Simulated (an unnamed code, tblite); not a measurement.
Cost and result up the ladder for Hf(C5H4Me)Me3 (C9H16Hf) (26 atoms). Charge 0, multiplicity 1. Geometry: r2SCAN-D4/def2-SVP.

```tsv
atom	x (Å)	y (Å)	z (Å)
Hf1	-0.4508	-0.5452	0.2346
C2	1.1141	1.2639	-0.6604
C3	1.3548	2.5062	0.1424
C4	1.8702	0.0579	-0.5953
C5	1.3303	-0.8605	-1.5388
C6	0.2359	-0.2334	-2.1853
C7	0.0997	1.0756	-1.6408
H8	0.4371	3.1042	0.2449
H9	2.1111	3.1421	-0.3492
H10	1.7304	2.2733	1.1509
H11	2.7192	-0.1242	0.0649
H12	1.6787	-1.8796	-1.7138
H13	-0.4002	-0.6819	-2.9491
H14	-0.6533	1.8134	-1.9216
C15	0.5747	-1.0329	2.1544
H16	1.0980	-0.1878	2.6386
H17	1.3052	-1.8595	2.0720
H18	-0.2117	-1.3696	2.8616
C19	-1.5170	-2.4129	-0.3515
H20	-2.0979	-2.7542	0.5305
H21	-0.8642	-3.2531	-0.6512
H22	-2.2439	-2.2611	-1.1716
C23	-2.0695	0.8785	0.8070
H24	-2.7814	1.1177	-0.0047
H25	-1.7154	1.8406	1.2218
H26	-2.6542	0.3823	1.6098
```

The unnamed code on 2 threads of AMD EPYC 7R13 on a shared host and a share (18 GiB) of an NVIDIA H100 80GB HBM3; xTB runs through tblite. Times are rough, summed over both states, and most runs start from the orbitals of an earlier one. PBE-QIDH/def2-TZVP serves as the yardstick here, not as an exact answer. The other state is a doublet.

In the def2 sets Hf takes a core potential; there is no spin–orbit coupling. The xTB rows come from tblite. Correlated methods freeze 9 core orbitals; core or outer-core shells of Hf are correlated, in sets that lack core-valence functions. Single mean-field runs in def2-TZVP are fitted with def2-universal-jkfit.

Run but left out: PBE-D4/def2-TZVP (charge +1 doublet: an occupied level 0.02 eV above an empty one).

Correlated methods converge slowly with the basis.

Raw xTB energies of ions are shifted by several eV.

```csv
level,functions,wall time,vertical IE (eV),difference from PBE-QIDH/def2-TZVP (eV),remarks
GFN2-xTB,61,–,11.40,2.54,–
GFN1-xTB,77,–,12.90,4.03,–
PBE0-D4/def2-TZVP,415,27 s,8.44,-0.42,–
PBE-QIDH/def2-TZVP (with forces),415,34 s,8.86,0.00,test for broken spin undecided (singlet)
```
